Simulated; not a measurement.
Am3+, 92 electrons, occupied as [Rn] 5f6 (the NIST ground configuration).

Calculated with a radial shooting solver on a logarithmic mesh with Libxc functionals: scalar-relativistic Kohn-Sham, PBEsol, spin-unpolarised, spherical densities, point nucleus.

Energy parts (hartree):
total: -30381.6543
kinetic: 36307.4462
electron-nucleus: -77357.8889
Hartree: 11161.2147
exchange-correlation: -492.4263

Orbitals (lengths in bohr, moments of r in powers of bohr):
1s: occ. 2; eigenvalue (hartree) -4617.537; <r^2> 0.0002382
2s: occ. 2; eigenvalue (hartree) -874.9018; <r^2> 0.003545
2p: occ. 6; eigenvalue (hartree) -717.8495; <r^2> 0.003232
3s: occ. 2; eigenvalue (hartree) -223.9180; <r^2> 0.02272
3p: occ. 6; eigenvalue (hartree) -180.6987; <r^2> 0.02472
3d: occ. 10; eigenvalue (hartree) -145.2369; <r^2> 0.02064
4s: occ. 2; eigenvalue (hartree) -58.85523; <r^2> 0.1042
4p: occ. 6; eigenvalue (hartree) -44.76772; <r^2> 0.1228
4d: occ. 10; eigenvalue (hartree) -31.29532; <r^2> 0.1334
4f: occ. 14; eigenvalue (hartree) -17.24494; <r^2> 0.1300
5s: occ. 2; eigenvalue (hartree) -14.02368; <r^2> 0.4371
5p: occ. 6; eigenvalue (hartree) -9.59298; <r^2> 0.5593
5d: occ. 10; eigenvalue (hartree) -5.11907; <r^2> 0.7680
5f: occ. 6; eigenvalue (hartree) -1.08714; <r^2> 1.866
6s: occ. 2; eigenvalue (hartree) -2.86047; <r^2> 2.087
6p: occ. 6; eigenvalue (hartree) -1.79215; <r^2> 3.157

The highest occupied level is 5f at -29.583 eV. For comparison, the ionisation energy in NIST's Atomic Spectra Database is 36.8 eV (semi-empirical). In exact Kohn-Sham theory the highest level is minus the ionisation energy, but local and semilocal functionals leave it too shallow, through self-interaction and a potential that decays too fast; potentials with the right tail come closer. Summed over all electrons, <r^2> = 50.75 bohr^2, which gives a Langevin (diamagnetic) susceptibility term of -40.2 x 10^-6 cm^3/mol.

Beside tabulated values, note that spin-unpolarised runs miss the spin-polarisation part of the exchange energy of open shells, and scalar-relativistic runs lack spin-orbit coupling.

Cost: the calculation behind this needed 0.2 s on one thread (processor not recorded).
